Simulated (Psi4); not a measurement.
The aim was a calculation of H6AlO2Si2, charge +1, singlet, geometry from GFN2-xTB (such geometries of metal compounds can be far from the true shape) with Psi4 with MP2/STO-3G.

The Psi4 input:
```
memory 2 GB

molecule {
1 1
Al    0.00000000   -0.00000000   -0.00000000
O    -1.35076414    0.16845009    0.86244077
Si   -2.81839043    0.35147375    1.79949611
H    -2.60943543   -0.64800399    2.84364877
H    -3.83169504    0.04015784    0.79492213
Hh    -2.71613638    1.74982381    2.20819395
O     1.35076414   -0.16845009   -0.86244077
Si    2.81839043   -0.35147375   -1.79949611
H     2.37190485   -1.27348421   -2.84037077
H     3.72579932   -0.89679443   -0.79346074
H     3.05956268    1.02830098   -2.21293335
}

set {
  basis sto-3g
}

energy('mp2')
print_variables()
```

Output, abridged:

```
Traceback (most recent call last):
  File "psi4", line 375, in <module>
  File "<string>", line 15, in <module>
  File "site-packages/psi4/driver/molutil.py", line 285, in geometry
  File "site-packages/qcelemental/molparse/from_string.py", line 277, in from_string
  File "site-packages/qcelemental/molparse/from_arrays.py", line 97, in from_input_arrays
  File "site-packages/qcelemental/molparse/from_arrays.py", line 356, in from_arrays
  File "site-packages/qcelemental/molparse/from_arrays.py", line 678, in validate_and_fill_nuclei
  File "site-packages/qcelemental/molparse/nucleus.py", line 301, in reconcile_nucleus
  File "site-packages/qcelemental/molparse/nucleus.py", line 167, in offer_element_symbol
  File "site-packages/qcelemental/periodic_table.py", line 185, in to_Z
  File "site-packages/qcelemental/periodic_table.py", line 93, in _resolve_atom_to_key
  File "site-packages/qcelemental/periodic_table.py", line 84, in resolve_eliso

qcelemental.exceptions.NotAnElementError: Hh

Printing out the relevant lines from the Psithon --> Python processed input file:
    from psi4.driver.wrapper_database import database, db, DB_RGT, DB_RXN
    from psi4.driver.wrapper_autofrag import auto_fragments
    psi4_io = core.IOManager.shared_object()
    core.set_memory_bytes(2000000000)

--> geometry("""
    1 1
    Al    0.00000000   -0.00000000   -0.00000000
    O    -1.35076414    0.16845009    0.86244077
    Si   -2.81839043    0.35147375    1.79949611
    H    -2.60943543   -0.64800399    2.84364877

!--------------------------------!
!                                !
!  Hh                            !
!                                !
!--------------------------------!
```

### Question
Diagnose this run.

### Answer
The element symbol of atom 6 was typed as Hh. The program stops before any SCF cycle: `qcelemental.exceptions.NotAnElementError: Hh`. Mend: type H.
```diff
-Hh    -2.71613638    1.74982381    2.20819395
+H    -2.71613638    1.74982381    2.20819395
```
The mended run converges to -961.56580 Eh.
